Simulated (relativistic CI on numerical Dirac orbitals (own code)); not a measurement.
**Ra52+: sensitivity of the levels to the model**

Base calculation: Dirac-Coulomb-Breit CI, KLI orbitals optimised for each configuration, model QED, unscaled Slater integrals.

Configuration list (outside the closed core [Ar] 3d10): 4s2 4p6, 4s2 4p5 4d, 4s2 4p5 4f, 4s 4p6 4d, 4s 4p6 4f, 4p6 4d 4f, 4s2 4p5 5s, 4s2 4p5 5p, 4s2 4p5 5d, 4s 4p6 5s, 4s2 4p5 5f, 4s 4p6 5p, 4s2 4p5 5g, 4s 4p6 5d, 4p6 4f 5s, 4s 4p6 5f, 4s2 4p5 6s, 4s2 4p5 6p, 4s 4p6 5g, 4s2 4p5 6d, 4s2 4p5 6f, 4p6 4d2, 4p5 4d3, 4p5 4d2 4f, 4p5 4d2 5s, 4p5 4d2 5p, 4p6 4f2, 4p5 4d 4f2, 4p5 4f3, 4p5 4f2 5s, 4p5 4f2 5p, 4p6 4d 5s, 4p5 4d 4f 5s, 4p5 4d 5s2, 4p5 4d 5s 5p. Double excitations out of closed p, d and f shells are left out; levels of such configurations are missing from the list, as are those of other unlisted configurations, and high levels can miss mixing partners. These lack a partner that the ground configuration has and come out too high: 4s2 4p5 5d, 4s2 4p5 5f, 4s2 4p5 5g, 4s2 4p5 6s, 4s2 4p5 6p.

The lowest level and the first level of each name with at least 55 % of one term (blank where a level has no safe partner in the second run):

```
           Level  Base (eV)  Shift (eV)
    4s2 4p6 1S_0      0.000       0.000
4s2 4p5 4d 3P°_0    198.975      +0.234
4s2 4p5 4d 3P°_1    206.073      +0.234
4s2 4p5 4d 3F°_3    208.769      +0.234
4s2 4p5 4d 3F°_4    252.682      +0.235
4s2 4p5 4d 3D°_3    263.049      +0.234
4s2 4p5 4d 3F°_2    441.965      +0.236
 4s2 4p5 4f 3D_1    496.865      +2.114
 4s2 4p5 4f 3D_2    504.500      +2.138
 4s2 4p5 4f 3G_4    506.479      +2.175
 4s2 4p5 4f 3G_5    517.440      +2.175
 4s2 4p5 4f 3F_4    526.424      +2.175
 4s2 4p5 4f 1D_2    528.005      +2.166
  4s 4p6 4d 3D_1    602.825      +0.362
  4s 4p6 4d 3D_2    605.881      +0.345
  4s 4p6 4d 3D_3    647.908      +0.348
  4s 4p6 4d 1D_2    658.711      +0.313
 4s2 4p5 4f 3G_3    741.705      +2.174
 4s 4p6 4f 3F°_2    899.013      +2.237
 4s 4p6 4f 3F°_3    901.164      +2.238
 4s 4p6 4f 3F°_4    912.801      +2.238
 4s 4p6 4f 1F°_3    918.006      +2.239
```

At this charge energies of transitions that change n are usually good to better than 1 %, and those within a shell (Δn = 0) to a few per cent.

Problem. One thing was changed in a second run, which moved the levels as shown. Which?
A. P86 correlation estimate
B. QED terms removed
C. configuration mixing switched off
D. Breit term removed
E. one mean potential for all configurations

Solution. A. P86 correlation estimate. A correlation estimate moves all levels of a configuration together before mixing; mixed levels move by a weighted share.

LS names give the leading component of a level, which can be under half, so a name can repeat, a term be missing and a line seem to break the LS rules.

Timing: two timed runs behind this took 2.7 s of wall time each, on one thread of Intel Xeon 6975P-C (Granite Rapids). The hosts were shared, so the times are rough.
